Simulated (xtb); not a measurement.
Cl₄F₂Ga₂, singlet, at a GFN2-xTB geometry (such geometries of metal compounds can be far from the true shape). Base run: GFN2-xTB (xtb 6.7.1).

xtb was given this input:
```
$ xtb mol.xyz --gfn 2 --json

# file mol.xyz
8

Ga     1.61342749     0.00143415     0.00081136
Ga    -1.61342749    -0.00143415    -0.00081136
F     -0.00110633     1.24695478    -0.00411769
Cl     2.33949676     0.00845802     1.93276290
Cl     2.34145082    -0.00429719    -1.93040894
F      0.00110633    -1.24695478     0.00411769
Cl    -2.34145082     0.00429719     1.93040894
Cl    -2.33949676    -0.00845802    -1.93276290
```

The base run was repeated with changes; each row names its change, and settings that it needs were set with it.

| change | ΔE vs base (kJ/mol) | HOMO-LUMO gap (eV) | SCF cycles |
|---|---|---|---|
| base | 0.00 | 4.87 | 13 |
| acc = 0.0001 | 0.00 | 4.87 | 18 |
| etemp = 10000 | -80.4 | 4.97 | 13 |
| acc = 0.1 | 0.00 | 4.87 | 14 |
| etemp = 5000 | -2.16 | 4.88 | 13 |
| gbsa = acetonitrile | -39.5 | 4.82 | 12 |
| acc = 1000 | 0.20 | 4.86 | 6 |

ALPB and GBSA are two models with their own fitted parameters for each solvent, which aren't always the measured dielectric constant.
